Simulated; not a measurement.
`CBC[SiH2]C` + `OB(O)S` → `C[SiH2]SB(O)O` + `CBC`  (ligand exchange at the Si–C bond)

Calculated with an electronic-structure code (gas phase, PBE0-D4/def2-TZVP geometries, no zero-point term in ΔE). CCSD(T)/CBS is the MP2 limit (def2-TZVPP, def2-QZVPP) plus CCSD(T) − MP2 in def2-TZVPP, frozen cores. DFT in def2-TZVPP. B3LYP here is the variant with VWN-RPA as its local correlation; programs differ in this. Each species was taken in one conformer, which may not be the lowest.

`CBC[SiH2]C`:

Z-matrix (Å, degrees):
```
C
B 1 1.561
H 1 1.099 2 107.9
H 1 1.095 2 111.5 3 -114.5
H 1 1.092 2 115.1 3 120.6
C 2 1.542 1 123.2 3 -116.0
H 2 1.204 1 118.2 3 66.2
Si 6 1.891 2 107.9 1 -90.1
H 6 1.095 2 114.3 1 153.7
H 6 1.096 2 114.0 1 26.0
C 8 1.871 6 110.6 2 -179.7
H 8 1.489 6 109.8 2 -58.5
H 8 1.490 6 109.4 2 59.3
H 11 1.093 8 110.8 6 60.2
H 11 1.093 8 110.7 6 -179.9
H 11 1.092 8 110.8 6 -59.9
```

`OB(O)S`:

Cartesian coordinates in Å:
```
O -0.585 0.730 -0.758
B 0.050 0.102 0.274
O 0.175 0.744 1.462
S 0.771 -1.577 0.212
H -0.642 0.226 -1.570
H -0.220 1.620 1.441
H 0.450 -1.844 -1.062
```

`C[SiH2]SB(O)O`:

Cartesian coordinates in Å:
```
C 0.251 1.656 -1.162
Si -0.860 0.163 -1.222
S -1.462 -0.498 0.736
B 0.134 -1.084 1.403
O 1.274 -0.970 0.668
O 0.208 -1.644 2.645
H 1.182 1.411 -0.649
H -0.237 2.478 -0.634
H 0.487 1.989 -2.177
H -0.225 -0.960 -1.955
H -2.152 0.495 -1.877
H 2.036 -1.333 1.128
H -0.636 -1.702 3.097
```

`CBC`:

Z-matrix (Å, degrees):
```
C
B 1 1.558
H 1 1.093 2 113.7
H 1 1.102 2 105.5 3 114.6
H 1 1.092 2 115.1 3 -128.0
C 2 1.557 1 123.5 3 143.0
H 2 1.204 1 118.3 3 -36.9
H 6 1.102 2 105.4 1 -101.6
H 6 1.093 2 113.8 1 143.8
H 6 1.093 2 115.0 1 15.7
```

Problem. Is it downhill or uphill in electronic energy at CCSD(T)/CBS, and by how much? (Estimate.)

Solution. The program gave: Downhill: ΔE = -0.58 eV.

Problem. What do these levels give: B3LYP-D4, ωB97M-V, PBE, r2SCAN, HF/def2-TZVPP, SCS-MP2/def2-TZVPP, CCSD(T)/def2-TZVPP, HF/def2-QZVPP, MP2/def2-QZVPP, SCS-MP2/def2-QZVPP, MP2/CBS(def2), CCSD/CBS(def2)? (Best estimate.)

Solution. Computed: B3LYP-D4 -0.59, ωB97M-V -0.58, PBE -0.57, r2SCAN -0.60, HF/def2-TZVPP -0.61, SCS-MP2/def2-TZVPP -0.58, CCSD(T)/def2-TZVPP -0.55, HF/def2-QZVPP -0.61, MP2/def2-QZVPP -0.61, SCS-MP2/def2-QZVPP -0.59, MP2/CBS(def2) -0.62, CCSD/CBS(def2) -0.58 eV.

Largest T1 diagnostic among the species: 0.012.

Wall-clock times of runs on species here (7 to 16 atoms): PBE0-D4/def2-TZVPP single point (4 runs), 2.7 to 3.9 s each on 2 to 4 threads, plus one NVIDIA H100 GPU for one of the runs; B97M-V/def2-TZVPP single point (2 runs), 8 to 8.5 s each on 2 threads; PBE0-D4/def2-TZVP relaxation (4 runs), 21 to 35 s each on 2 to 4 threads, plus one NVIDIA H100 GPU for one of the runs; PBE0-D4/def2-TZVP vibrational analysis (2 runs), 88 s each on 2 threads. The processor was AMD EPYC 7R13 (where recorded). Some hosts and some GPUs were shared, so the times are rough. The program was a development build.
